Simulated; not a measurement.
Values are calculated unless marked as measured or tabulated.
How relativity changes the ionisation of the seaborgium ion Sg2+ ([Rn] 5f14 6d3 7s1) to Sg3+ ([Rn] 5f14 6d3). Spin-unpolarised spherical Kohn-Sham, LDA (Slater exchange, Perdew-Wang correlation), point nucleus unless stated (finite: rms radius 5.9666 fm), a radial shooting solver on a logarithmic mesh with Libxc functionals. A level marked "c x" has the speed of light scaled by that factor and shares open shells by 2j + 1; other Dirac levels either fill j = l - 1/2 first or share by 2j + 1.

| level | E(Sg2+) (hartree) | E(Sg3+) (hartree) | IE (eV) | HOMO | <r> HOMO (bohr) |
|---|---|---|---|---|---|
| non-rel. | -35916.9817 | -35916.2172 | 20.803 | 7s | 3.193 |
| scalar-rel. | -40513.7965 | -40512.8327 | 26.227 | 6d | 2.057 |
| scalar-rel., finite nucleus | -40434.3337 | -40433.3737 | 26.124 | 6d | 2.056 |
| Dirac, 2j+1 shares | -40807.3601 | -40806.3975 | 26.192 | 6d5/2 | 2.114 |
| Dirac, low j first | -40807.4747 | -40806.5223 | 25.917 | 6d3/2 | 2.005 |
| Dirac, 2j+1 shares, finite nucleus | -40725.0995 | -40724.1407 | 26.091 | 6d5/2 | 2.113 |
| Dirac, c x 1.5 | -37635.6358 | -37634.8070 | 22.553 | 7s1/2 | 2.986 |
| Dirac, c x 5 | -36053.6021 | -36052.8327 | 20.936 | 7s1/2 | 3.176 |

NIST Atomic Spectra Database: 25.8 eV (semi-empirical). The relativistic part of the total energy of Sg2+ is -4808 hartree (Dirac, 2j+1 shares, finite nucleus), 13 % of the non-relativistic value. Spin polarisation and multiplet splitting of open shells are left out at every level.

Beside tabulated values, note that relativity, absent from the non-relativistic runs, is large for the heavy elements, and spin-unpolarised runs miss the spin-polarisation part of the exchange energy of open shells, and scalar-relativistic runs lack spin-orbit coupling.

Cost: 16 timed runs behind this needed 0.08 to 0.12 s of wall time each (median 0.11 s), on one thread (processor not recorded).
